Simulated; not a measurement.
Input file for CH5NO3W (`C[O][W]([NH2])(=[O])=[O]`):

```yaml
crystal:
  periodic: [false, false, false]
  atoms:
    - {symbol: C, position_ang: [-2.130356, 0.406548, -0.189896]}
    - {symbol: O, position_ang: [-0.852204, -0.175968, -0.233083]}
    - {symbol: W, position_ang: [0.932358, 0.303774, 0.030586]}
    - {symbol: N, position_ang: [2.025540, -1.292012, 0.216831]}
    - {symbol: O, position_ang: [1.495030, 1.201976, -1.311662]}
    - {symbol: O, position_ang: [1.058485, 1.241652, 1.454279]}
    - {symbol: H, position_ang: [-2.278208, 1.059125, -1.054799]}
    - {symbol: H, position_ang: [-2.259201, 0.988768, 0.726990]}
    - {symbol: H, position_ang: [-2.876262, -0.390752, -0.214923]}
    - {symbol: H, position_ang: [2.585221, -1.668290, -0.533395]}
    - {symbol: H, position_ang: [2.299589, -1.674800, 1.109081]}
basis:
  gaussian: {orbitals: def2-TZVPP}
correlation: {method: ccsd_t}
output: {orbitals: {seedname: orbitals}}
```

```sh
$ dft run in.yaml --threads 2 --pin off --events-out ev --progress --plain --max-ram 31744MiB --backend cuda --devices 0, --max-vram 18GiB
```

Log, shortened:

```
Functional definition: HF
1767 factors; integrals over basis functions are off by at most 1.0e-3 eV
mean field evaluation 1: about -10503.9505 eV, gradient 8.4e1 eV
mean field evaluation 2: about -10504.2894 eV, gradient 8.4e1 eV
mean field evaluation 4: about -10516.5651 eV, gradient 1.2e1 eV
mean field evaluation 8: about -10516.8887 eV, gradient 1.3e0 eV
mean field evaluation 16: about -10516.8927 eV, gradient 4.6e-6 eV
mean field -10516.89271729 eV, -386.4886787546 hartree, gradient 4.6e-6 eV, S^2 0.000000; 0 other end points of the search recorded, 0 dependent functions left out
5 core orbitals not correlated: weight in the atoms' cores, before any rotation towards them, 1.000 or more for the frozen orbitals, at most 0.000 for the correlated occupied ones
reference -10516.89271729 eV, -386.4886787546 hartree; 23, 23 occupied and 253, 253 virtual orbitals, 1767 factors
second order -44.07461326 eV of doubles, -0.00000000 eV of singles
cycle   1  -40.31751126 eV  change     3.8e0 eV  update   3.0e-1
cycle   2  -42.25372479 eV  change    -1.9e0 eV  update   1.9e-1
cycle   3  -42.67893853 eV  change   -4.3e-1 eV  update   4.3e-2
cycle   4  -42.69561390 eV  change   -1.7e-2 eV  update   1.9e-2
cycle   5  -42.66953986 eV  change    2.6e-2 eV  update   4.9e-3
cycle   6  -42.67086905 eV  change   -1.3e-3 eV  update   2.1e-3
cycle   7  -42.67106203 eV  change   -1.9e-4 eV  update   7.6e-4
cycle   8  -42.67023187 eV  change    8.3e-4 eV  update   3.4e-4
cycle   9  -42.67037147 eV  change   -1.4e-4 eV  update   1.4e-4
cycle  10  -42.67060258 eV  change   -2.3e-4 eV  update   5.4e-5
cycle  11  -42.67050797 eV  change    9.5e-5 eV  update   3.1e-5
cycle  12  -42.67045800 eV  change    5.0e-5 eV  update   1.5e-5
perturbative correction -2.29676134 eV, -0.0844044225 hartree
Total energy: -10561.85993663 eV, -388.1411935855 hartree
```

Run time 11 s (2 threads of an AMD EPYC 7R13 on a shared host and a share of an NVIDIA H100 80 GB); peak host memory 0.86 GiB.

MP2 recovers 98.0 % of the CCSD(T) correlation energy and the triples give 5.1 %; T1 = 0.0215.
